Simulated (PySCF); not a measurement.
C5H12Si, SMILES [SiH3][C@]1([C@@H](C1)C)C. Atoms are numbered in the order given.

```xyz
18

C     -2.2548     0.9406     0.0846
C     -1.2275    -0.1672    -0.0081
C     -0.5245    -0.7071     1.2115
C      0.2728     0.0836     0.1793
C      0.7785     1.4708     0.5508
Si     1.4232    -0.8938    -0.9495
H     -2.0246     1.6612     0.8934
H     -3.2613     0.5231     0.2951
H     -2.3223     1.5113    -0.8651
H     -1.4774    -0.9239    -0.7743
H     -0.3707    -1.7946     1.3075
H     -0.7174    -0.1986     2.1716
H      0.8797     2.1222    -0.3429
H      0.1031     1.9866     1.2632
H      1.7756     1.4137     1.0359
H      0.8151    -2.2426    -1.2358
H      2.7725    -1.0972    -0.3075
H      1.6370    -0.1725    -2.2565
```
Charge 0, spin multiplicity 1.

Geometry optimised at PBE-D3(BJ)/def2-SVP. The structure was generated by enumeration; whether it is a known compound was not checked.

These are PBE0/def2-TZVP (PySCF) values and carry that method's errors.

ESP charges are fitted to the potential on shells at 1.4 to 2.0 van der Waals radii. Atomic charges (e):

| atom | Mulliken | meta-Löwdin | ESP fit | Löwdin | IAO |
|---|---|---|---|---|---|
| C1 | -0.37 | -0.33 | -0.61 | -0.30 | -0.41 |
| C2 | -0.10 | -0.09 | 0.21 | -0.23 | -0.12 |
| C3 | -0.27 | -0.24 | -0.61 | -0.20 | -0.29 |
| C4 | -0.01 | -0.20 | 0.33 | -0.36 | -0.26 |
| C5 | -0.40 | -0.33 | -0.69 | -0.29 | -0.41 |
| Si6 | 0.14 | 0.46 | 0.04 | 0.29 | 0.60 |
| H7 | 0.11 | 0.11 | 0.17 | 0.12 | 0.14 |
| H8 | 0.13 | 0.12 | 0.17 | 0.13 | 0.15 |
| H9 | 0.12 | 0.11 | 0.15 | 0.13 | 0.14 |
| H10 | 0.11 | 0.11 | 0.04 | 0.15 | 0.14 |
| H11 | 0.13 | 0.12 | 0.18 | 0.13 | 0.14 |
| H12 | 0.11 | 0.12 | 0.21 | 0.14 | 0.14 |
| H13 | 0.13 | 0.11 | 0.18 | 0.13 | 0.14 |
| H14 | 0.11 | 0.11 | 0.18 | 0.12 | 0.13 |
| H15 | 0.13 | 0.11 | 0.18 | 0.13 | 0.14 |
| H16 | -0.03 | -0.09 | -0.04 | -0.03 | -0.12 |
| H17 | -0.03 | -0.10 | -0.03 | -0.03 | -0.12 |
| H18 | -0.03 | -0.10 | -0.05 | -0.03 | -0.12 |

**Question.** Give the Mayer and Wiberg (Löwdin basis) orders of the bonds. (Estimate from the structure and the level; the computed values follow.)

**Answer.** 
```tsv
bond	Mayer	Wiberg
C1–C2	0.99	1.27
C2–C3	0.99	1.21
C2–C4	0.89	1.11
C3–C4	0.94	1.17
C4–C5	0.97	1.23
C4–Si6	1.02	1.05
C1–H7	0.97	0.89
C1–H8	0.97	0.90
C1–H9	0.97	0.90
C2–H10	0.95	0.80
C3–H11	0.95	0.87
C3–H12	0.94	0.86
C5–H13	0.97	0.90
C5–H14	0.96	0.89
C5–H15	0.97	0.89
Si6–H16	0.94	0.94
Si6–H17	0.95	0.95
Si6–H18	0.95	0.95
```
